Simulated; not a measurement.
Results of a calculation; reference values are marked as such.
No IV, 99 electrons, occupied as [Rn] 5f(up 7, down 6).

Level of theory: scalar-relativistic Kohn-Sham, PBE, spin-polarised, spherical densities, point nucleus (a radial shooting solver on a logarithmic mesh with Libxc functionals).

Energy parts (eV):
total: -995684.08
kinetic: 1239344.67
electron-nucleus: -2581291.90
Hartree: 361807.34
exchange-correlation: -15544.18

Orbitals (lengths in bohr, moments of r in powers of bohr; <r^-3> diverges for s and p1/2):
orbital  occ.  eigenvalue (eV)  <r^-3>
1s up       1        -150507.1       -
1s down     1        -150507.1       -
2s up       1        -29346.87       -
2s down     1        -29346.87       -
2p up       3        -23285.23   74850
2p down     3        -23285.22   74850
3s up       1        -7664.135       -
3s down     1        -7663.975       -
3p up       3        -6022.584   18930
3p down     3        -6022.412   18930
3d up       5        -4839.070    1885
3d down     5        -4838.933    1885
4s up       1        -2085.297       -
4s down     1        -2085.196       -
4p up       3        -1552.561    5253
4p down     3        -1552.479    5253
4d up       5        -1101.465   486.2
4d down     5        -1101.372   486.2
4f up       7        -651.2160   112.7
4f down     7        -651.0647   112.7
5s up       1        -506.2041       -
5s down     1        -505.7470       -
5p up       3        -334.6709    1379
5p down     3        -334.0930    1380
5d up       5        -178.6956   107.8
5d down     5        -178.0440   107.9
5f up       7         -36.9805   13.88
5f down     6         -36.3670   13.83
6s up       1         -94.7038       -
6s down     1         -94.1758       -
6p up       3         -54.7954   212.6
6p down     3         -54.4379   210.9

The highest occupied level is 5f down at -36.367 eV. Spin moment in Bohr magnetons: 1. The density falls to 0.001 e/bohr^3 at r = 3.24 bohr.

Timing: the calculation behind this took 0.51 s on one thread (processor not recorded).
